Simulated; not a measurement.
The same silylene extrusion along the group F, Cl, Br.

Calculated with an electronic-structure code (gas phase, PBE0-D4/def2-TZVP geometries, no zero-point term in ΔE). CCSD(T)/CBS adds triple-zeta CCSD(T) − MP2 to the extrapolated MP2 energy (def2 sets, frozen cores). Small cases extrapolate CCSD(T) itself. Functionals use def2-TZVPP. B3LYP here is the variant with VWN-RPA as its local correlation; programs differ in this. For Br outer-core shells are correlated without core-valence functions, which leaves a few kJ/mol of doubt a bond. Scalar relativity is left out up to krypton. One conformer a species, not always the lowest.

| reaction | CCSD(T)/CBS(def2) (kJ/mol) |
| --- | --- |
| `C[SiH2][SiH2]F` → `C[SiH3]` + `F[SiH]` | 193 |
| `C[SiH2][SiH2]Cl` → `C[SiH3]` + `[SiH]Cl` | ? |
| `C[SiH2][SiH2]Br` → `C[SiH3]` + `[SiH]Br` | 195 |

**Question.** Fill in the missing values. (An estimate is asked.)

**Answer.** Computed: `C[SiH2][SiH2]Cl` → `C[SiH3]` + `[SiH]Cl`: +197.9 kJ/mol.

Largest T1 diagnostic: 0.015, for `F[SiH]`.

Extrapolated directly: `C[SiH2][SiH2]Cl` → `C[SiH3]` + `[SiH]Cl`.

Wall times of runs on species here (3 to 11 atoms): PBE0-D4/def2-TZVPP single point (7 runs), 0.4 to 8.5 s each; PBE0-D4/def2-TZVP vibrational analysis (6 runs), 3.7 s to 7.8 min each. They ran on 2 to 4 threads of various AMD EPYC and Arm Neoverse processors (where recorded). Some hosts were shared, and the program was a development build.
